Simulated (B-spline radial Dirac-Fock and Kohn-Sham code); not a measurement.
**Electron momentum distribution of Sg⁶²⁺: Compton profiles**

System: the Sg⁶²⁺ ion, configuration [Kr] 4d8 (predicted ground configuration).

Input file task.json (cfg lists n, l and occupation; rrms is the nuclear radius in fm):

```json
{"items": [{
  "Z": 106,
  "q": 62,
  "cfg": [[1, 0, 2], [2, 0, 2], [2, 1, 6], [3, 0, 2], [3, 1, 6], [3, 2, 10], [4, 0, 2], [4, 1, 6], [4, 2, 8]],
  "A": 269,
  "rrms": 5.9666,
  "do": ["scatter"],
  "s": [0.0, 0.07, 0.09, 0.1, 0.12, 0.15, 0.17, 0.21, 0.24, 0.29, 0.34, 0.41, 0.48, 0.57, 0.67, 0.8, 0.95, 1.12, 1.33, 1.57, 1.86, 2.2, 2.61],
  "pz": [0, 0.1, 0.2, 0.3, 0.4, 0.5, 0.6, 0.8, 1.0, 1.2, 1.4, 1.6, 1.8, 2.0, 2.5, 3.0, 4.0, 5.0, 7.0, 10.0, 15.0, 20.0, 30.0, 40.0, 60.0, 100.0],
  "hv_scatter": [2000, 10000, 17479.3, 20000, 30000, 100000, 200000, 500000]
}]}
```

Launch: `python xray_run.py task.json out`

Model: the impulse approximation on configuration-average Dirac-Fock orbitals. Program: an atomic code on a B-spline grid. pz is in atomic units of momentum; subshell profiles are per electron, for a selection of subshells; open shells are spread over both j values by their weights.

| pz | J total | J 2s1/2 | J 3s1/2 | J 4p1/2 | J 4d5/2 |
| --- | --- | --- | --- | --- | --- |
| 0 | 1.426 | 0.0212 | 0.0462 | 0.0512 | 0.0422 |
| 0.8 | 1.421 | 0.0212 | 0.0459 | 0.0512 | 0.0422 |
| 1 | 1.418 | 0.0212 | 0.0457 | 0.0512 | 0.0422 |
| 1.2 | 1.415 | 0.0212 | 0.0455 | 0.0512 | 0.0422 |
| 1.4 | 1.411 | 0.0212 | 0.0452 | 0.0512 | 0.0422 |
| 1.6 | 1.407 | 0.0211 | 0.0449 | 0.0511 | 0.0422 |
| 1.8 | 1.402 | 0.0211 | 0.0446 | 0.0510 | 0.0422 |
| 2 | 1.396 | 0.0211 | 0.0443 | 0.0510 | 0.0422 |
| 2.5 | 1.379 | 0.0210 | 0.0432 | 0.0506 | 0.0422 |
| 3 | 1.357 | 0.0209 | 0.0420 | 0.0500 | 0.0421 |
| 4 | 1.302 | 0.0206 | 0.0391 | 0.0477 | 0.0418 |
| 5 | 1.230 | 0.0202 | 0.0356 | 0.0438 | 0.0409 |
| 7 | 1.050 | 0.0193 | 0.0278 | 0.0323 | 0.0362 |
| 10 | 0.7683 | 0.0175 | 0.0168 | 0.0146 | 0.0226 |
| 15 | 0.4684 | 0.0139 | 0.00618 | 0.00473 | 0.00547 |
| 20 | 0.3177 | 0.0101 | 0.00368 | 0.00433 | 0.00265 |
| 30 | 0.1535 | 0.00441 | 0.00315 | 0.00115 | 0.00190 |
| 40 | 0.07942 | 0.00164 | 0.00149 | 0.000292 | 0.000699 |
| 60 | 0.02739 | 0.000499 | 0.000178 | 0.000229 | 7.20e-05 |
| 100 | 0.007034 | 0.000403 | 9.90e-05 | 5.79e-05 | 1.72e-06 |

J(0) = 1.426. The 4p3/2 subshell gives the largest part, 16 %.

Mean momentum ⟨p⟩ by subshell (a.u.): 1s1/2 152, 2s1/2 53.6, 2p1/2 68.5, 2p3/2 49.0, 3s1/2 25.9, 3p1/2 30.7, 3p3/2 25.0, 3d3/2 29.8, 3d5/2 28.4, 4s1/2 15.2, 4p1/2 17.1, 4p3/2 15.0, 4d3/2 17.0, 4d5/2 16.4.

Values without a named source are computed, but for edge energies of neutral atoms, which are taken from tables.
